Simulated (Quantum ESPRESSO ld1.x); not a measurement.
Input (ld1.x (Quantum ESPRESSO 7.5)):

```
 &input
    atom='Pu',
    iswitch=1,
    rel=1,
    lsd=1,
    dft='SLA-VWN',
    config='[Rn] 5f6 7s0 6d0',
    verbosity='high',
    prefix='ld1',
    max_out_wfc=37,
    file_charge='ld1.rho',
 /
```

Command: `OMP_NUM_THREADS=1 ld1.x < ld1.in > ld1.out`

Standard output:

```
     Program LD1 v.7.5 starts

     --------------------------- All-electron run ----------------------------

     scalar relativistic calculation

     atomic number is 94.00
     dft =SLA-VWN   lsd =1 sic =0 latt =0  beta=0.20 tr2=1.0E-14
     Exchange-correlation= SLA-VWN
                           (   1   2   0   0   0   0   0)
     mesh =2145 r(mesh) = 100.35413 a.u. xmin = -8.00 dx = 0.00800
     1 Ry =  13.60569312 eV, c = 137.03599908

     n l     nl                  e(Ry)          e(Ha)          e(eV)
     1 0     1S 1( 1.00)   -8991.310889483   -4495.655444742-122333.0167357
     2 0     2S 1( 1.00)   -1695.787282717    -847.893641358 -23072.3613705
     2 1     2P 1( 3.00)   -1397.410575721    -698.705287860 -19012.7394601
     3 0     3S 1( 1.00)    -431.722366358    -215.861183179  -5873.8820310
     3 1     3P 1( 3.00)    -349.403423479    -174.701711739  -4753.8757560
     4 0     4S 1( 1.00)    -111.943808728     -55.971904364  -1523.0731086
     4 1     4P 1( 3.00)     -85.092756765     -42.546378382  -1157.7459355
     3 2     3D 1( 5.00)    -280.574211866    -140.287105933  -3817.4066249
     5 0     5S 1( 1.00)     -25.810527927     -12.905263964   -351.1701223
     5 1     5P 1( 3.00)     -17.412277548      -8.706138774   -236.9061049
     4 2     4D 1( 5.00)     -58.984258520     -29.492129260   -802.5217205
     6 0     6S 1( 1.00)      -4.690354118      -2.345177059    -63.8155188
     5 2     5D 1( 5.00)      -8.836354413      -4.418177207   -120.2247265
     4 3     4F 1( 7.00)     -31.590186564     -15.795093282   -429.8063841
     6 1     6P 1( 3.00)      -2.706769041      -1.353384520    -36.8274689
     5 3     5F 1( 6.00)      -1.210779012      -0.605389506    -16.4734877
     7 0     7S 1( 0.00)      -1.099997968      -0.549998984    -14.9662348
     6 2     6D 1( 0.00)      -1.011745389      -0.505872694    -13.7654973
     1 0     1S 2( 1.00)   -8991.311103395   -4495.655551698-122333.0196462
     2 0     2S 2( 1.00)   -1695.785174832    -847.892587416 -23072.3326913
     2 1     2P 2( 3.00)   -1397.408658545    -698.704329272 -19012.7133756
     3 0     3S 2( 1.00)    -431.681373964    -215.840686982  -5873.3243011
     3 1     3P 2( 3.00)    -349.360976110    -174.680488055  -4753.2982301
     4 0     4S 2( 1.00)    -111.913044492     -55.956522246  -1522.6545398
     4 1     4P 2( 3.00)     -85.064371105     -42.532185553  -1157.3597290
     3 2     3D 2( 5.00)    -280.540015178    -140.270007589  -3816.9413552
     5 0     5S 2( 1.00)     -25.670333942     -12.835166971   -349.2626860
     5 1     5P 2( 3.00)     -17.233602646      -8.616801323   -234.4751090
     4 2     4D 2( 5.00)     -58.953177929     -29.476588964   -802.0988475
     6 0     6S 2( 1.00)      -4.469537207      -2.234768604    -60.8111516
     5 2     5D 2( 5.00)      -8.620385875      -4.310192938   -117.2863248
     4 3     4F 2( 7.00)     -31.546497056     -15.773248528   -429.2119581
     6 1     6P 2( 3.00)      -2.535216896      -1.267608448    -34.4933831
     5 3     5F 2( 0.00)      -0.996634740      -0.498317370    -13.5599064
     7 0     7S 2( 0.00)      -1.047427990      -0.523713995    -14.2509838
     6 2     6D 2( 0.00)      -0.927554281      -0.463777140    -12.6200189

     final scf error:  6.9E-15 reached in  28 iterations

     Etot =  -59111.934470 Ry,  -29555.967235 Ha, -804258.840310 eV
     Total magnetization:    6.00 Bohr mag.

     Ekin =   70268.330198 Ry,   35134.165099 Ha,  956049.336943 eV
     Encl = -150287.381587 Ry,  -75143.690793 Ha,-2044763.994129 eV
     Eh   =   21859.797095 Ry,   10929.898548 Ha,  297417.691011 eV
     Exc  =    -952.680177 Ry,    -476.340089 Ha,  -12961.874135 eV

     normalization and overlap integrals

     s(1S/1S) =  1.000000  <r> =   0.0132  <r2> =    0.0002  r(max) =   0.0078
     s(1S/2S) = -0.057232
     s(1S/3S) = -0.024971
     s(1S/4S) = -0.012731
     s(1S/5S) = -0.006464
     s(1S/6S) = -0.002885
     s(1S/7S) = -0.001125
     s(2S/2S) =  1.000000  <r> =   0.0554  <r2> =    0.0037  r(max) =   0.0467
     s(2S/3S) = -0.016523
     s(2S/4S) = -0.008005
     s(2S/5S) = -0.004015
     s(2S/6S) = -0.001787
     s(2S/7S) = -0.000696
     s(2P/2P) =  1.000000  <r> =   0.0520  <r2> =    0.0033  r(max) =   0.0401
     s(2P/3P) = -0.012354
     s(2P/4P) = -0.005711
     s(2P/5P) = -0.002742
     s(2P/6P) = -0.001080
     s(3S/3S) =  1.000000  <r> =   0.1431  <r2> =    0.0235  r(max) =   0.1322
     s(3S/4S) = -0.005962
     s(3S/5S) = -0.002870
     s(3S/6S) = -0.001266
     s(3S/7S) = -0.000493
     s(3P/3P) =  1.000000  <r> =   0.1480  <r2> =    0.0254  r(max) =   0.1354
     s(3P/4P) = -0.004867
     s(3P/5P) = -0.002243
     s(3P/6P) = -0.000877
     s(4S/4S) =  1.000000  <r> =   0.3093  <r2> =    0.1079  r(max) =   0.2943
     s(4S/5S) = -0.002111
     s(4S/6S) = -0.000906
     s(4S/7S) = -0.000351
     s(4P/4P) =  1.000000  <r> =   0.3343  <r2> =    0.1269  r(max) =   0.3162
     s(4P/5P) = -0.001689
     s(4P/6P) = -0.000644
     s(3D/3D) =  1.000000  <r> =   0.1347  <r2> =    0.0212  r(max) =   0.1109
     s(3D/4D) = -0.003580
     s(3D/5D) = -0.001461
     s(3D/6D) = -0.000398
     s(5S/5S) =  1.000000  <r> =   0.6392  <r2> =    0.4567  r(max) =   0.6094
     s(5S/6S) = -0.000607
     s(5S/7S) = -0.000232
     s(5P/5P) =  1.000000  <r> =   0.7218  <r2> =    0.5847  r(max) =   0.6762
     s(5P/6P) = -0.000423
     s(4D/4D) =  1.000000  <r> =   0.3464  <r2> =    0.1380  r(max) =   0.3188
     s(4D/5D) = -0.001231
     s(4D/6D) = -0.000329
     s(6S/6S) =  1.000000  <r> =   1.4111  <r2> =    2.2246  r(max) =   1.2927
     s(6S/7S) = -0.000128
     s(5D/5D) =  1.000000  <r> =   0.8451  <r2> =    0.8113  r(max) =   0.7624
     s(5D/6D) = -0.000208
     s(4F/4F) =  1.000000  <r> =   0.3406  <r2> =    0.1355  r(max) =   0.2760
     s(4F/5F) = -0.000595
     s(6P/6P) =  1.000000  <r> =   1.7535  <r2> =    3.4574  r(max) =   1.5538
     s(5F/5F) =  1.000000  <r> =   1.3662  <r2> =    2.3119  r(max) =   0.9927
     s(7S/7S) =  1.000000  <r> =   3.4012  <r2> =   12.8730  r(max) =   3.0917
     s(6D/6D) =  1.000000  <r> =   2.7078  <r2> =    8.3923  r(max) =   2.2450
     s(1S/1S) =  1.000000  <r> =   0.0132  <r2> =    0.0002  r(max) =   0.0078
     s(1S/2S) = -0.057232
     s(1S/3S) = -0.024972
     s(1S/4S) = -0.012730
     s(1S/5S) = -0.006483
     s(1S/6S) = -0.002853
     s(1S/7S) = -0.001088
     s(2S/2S) =  1.000000  <r> =   0.0554  <r2> =    0.0037  r(max) =   0.0467
     s(2S/3S) = -0.016524
     s(2S/4S) = -0.008004
     s(2S/5S) = -0.004027
     s(2S/6S) = -0.001767
     s(2S/7S) = -0.000674
     s(2P/2P) =  1.000000  <r> =   0.0520  <r2> =    0.0033  r(max) =   0.0401
     s(2P/3P) = -0.012355
     s(2P/4P) = -0.005711
     s(2P/5P) = -0.002753
     s(2P/6P) = -0.001053
     s(3S/3S) =  1.000000  <r> =   0.1431  <r2> =    0.0235  r(max) =   0.1322
     s(3S/4S) = -0.005962
     s(3S/5S) = -0.002879
     s(3S/6S) = -0.001252
     s(3S/7S) = -0.000477
     s(3P/3P) =  1.000000  <r> =   0.1479  <r2> =    0.0254  r(max) =   0.1354
     s(3P/4P) = -0.004867
     s(3P/5P) = -0.002252
     s(3P/6P) = -0.000854
     s(4S/4S) =  1.000000  <r> =   0.3093  <r2> =    0.1079  r(max) =   0.2943
     s(4S/5S) = -0.002117
     s(4S/6S) = -0.000896
     s(4S/7S) = -0.000340
     s(4P/4P) =  1.000000  <r> =   0.3343  <r2> =    0.1268  r(max) =   0.3162
     s(4P/5P) = -0.001696
     s(4P/6P) = -0.000627
     s(3D/3D) =  1.000000  <r> =   0.1347  <r2> =    0.0212  r(max) =   0.1109
     s(3D/4D) = -0.003580
     s(3D/5D) = -0.001468
     s(3D/6D) = -0.000371
     s(5S/5S) =  1.000000  <r> =   0.6379  <r2> =    0.4548  r(max) =   0.6094
     s(5S/6S) = -0.000603
     s(5S/7S) = -0.000225
     s(5P/5P) =  1.000000  <r> =   0.7199  <r2> =    0.5817  r(max) =   0.6762
     s(5P/6P) = -0.000414
     s(4D/4D) =  1.000000  <r> =   0.3464  <r2> =    0.1379  r(max) =   0.3188
     s(4D/5D) = -0.001237
     s(4D/6D) = -0.000306
     s(6S/6S) =  1.000000  <r> =   1.4221  <r2> =    2.2618  r(max) =   1.2927
     s(6S/7S) = -0.000123
     s(5D/5D) =  1.000000  <r> =   0.8426  <r2> =    0.8071  r(max) =   0.7624
     s(5D/6D) = -0.000195
     s(4F/4F) =  1.000000  <r> =   0.3405  <r2> =    0.1354  r(max) =   0.2760
     s(4F/5F) = -0.000582
     s(6P/6P) =  1.000000  <r> =   1.7837  <r2> =    3.5831  r(max) =   1.5663
     s(5F/5F) =  1.000000  <r> =   1.4279  <r2> =    2.5824  r(max) =   0.9927
     s(7S/7S) =  1.000000  <r> =   3.4882  <r2> =   13.5497  r(max) =   3.1415
     s(6D/6D) =  1.000000  <r> =   2.8307  <r2> =    9.1973  r(max) =   2.3366

     ------------------------ End of All-electron run ------------------------
```

Run on one thread of a shared host, so times are rough (Intel(R) Xeon(R) Processor @ 2.60GHz): 0.98 s of CPU time, 1.2 s wall, 28 iterations on 2145 mesh points.
